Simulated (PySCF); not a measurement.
**Computed vibrations of [Lr(CO)]3+**

[Lr(CO)]3+ (singlet). PySCF 2.14.0, RKS PBE0, Lr Stuttgart RSC 1997 with ECP60, C def2-SVP, O def2-SVP; non-relativistic Hamiltonian with scalar-relativistic core potentials where named; density fitting; no spin-orbit coupling. Central differences of gradients.

```xyz
3

Lr    0.0000    0.0000   -0.3002
C     0.0000    0.0000    2.1768
O     0.0000    0.0000    3.2870
```

Run from Python with OMP_NUM_THREADS=2. Where DIIS fails, smearing, a level shift and second-order steps follow.
It took 52 s on 2 threads of Arm Neoverse V1 (shared host).

Question: What are the harmonic wavenumbers and infrared intensities?

Answer: Modes are labelled in C∞v; negative numbers are unstable modes, those under 60 cm⁻¹ near the noise; a finer grid moves soft modes by up to 10 cm⁻¹.
| cm⁻¹ | km/mol | symmetry |
| --- | --- | --- |
| 273 | 0.8 | π |
| 273 | 0.8 | π |
| 278 | 3.5 | σ+ |
| 2422 | 1.7 | σ+ |

Question: Is this a minimum?

Answer: Yes. Ideal gas at 298.15 K and 1 bar: S = 274.4 J/(mol K), Cp = 50.7 J/(mol K), H − H(0 K) = 12.2 kJ/mol (rigid rotor, harmonic modes, spin degeneracy alone).
